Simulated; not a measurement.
C2H6FNSi can be A, `C[Si]1(F)CN1`, or B, `N=CC(F)[SiH3]`.

Isolated molecules relaxed with PBE0-D4/def2-TZVP; ΔE leaves out vibrations. CBS: MP2 limit from def2 TZ/QZ plus the TZ coupled-cluster correction, frozen cores. DFT in def2-TZVPP. B3LYP here is the variant with VWN-RPA as its local correlation; programs differ in this. Each species was taken in one conformer, which may not be the lowest.

Which isomer does CCSD(T)/CBS put lower? Give the gap. (Estimate.)

The program gave: A, by 63.6 kcal/mol.

Give E(B) − E(A) in kcal/mol with ωB97M-V, r2SCAN-D4, B3LYP-D4, PBE0-D4, MP2/def2-TZVPP, HF/def2-TZVPP, CCSD/def2-TZVPP. (Best estimate.)

The calculation gave: ωB97M-V 63.4, r2SCAN-D4 64.2, B3LYP-D4 59.4, PBE0-D4 63.4, MP2/def2-TZVPP 67.1, HF/def2-TZVPP 57.1, CCSD/def2-TZVPP 61.6. None reverses the order clearly.

Largest T1 diagnostic: 0.013.

From PBE to PBE0 (25 % exact exchange), in def2-TZVPP and without D4, E(B) − E(A) moves by +3.2 kcal/mol. In def2-TZVPP, CCSD(T) changes the Hartree–Fock value by +4.1 kcal/mol (the triples alone add −0.5 kcal/mol) and MP2 changes it by +10.0 kcal/mol.

Wall-clock times of runs on species here (11 atoms): PBE0-D4/def2-TZVPP single point (2 runs), 2.2 to 2.3 s each; PBE0-D4/def2-TZVP vibrational analysis, 2.4 min. They ran on 4 threads of Arm Neoverse V2. The hosts were shared, so the times are rough. The program was a development build.
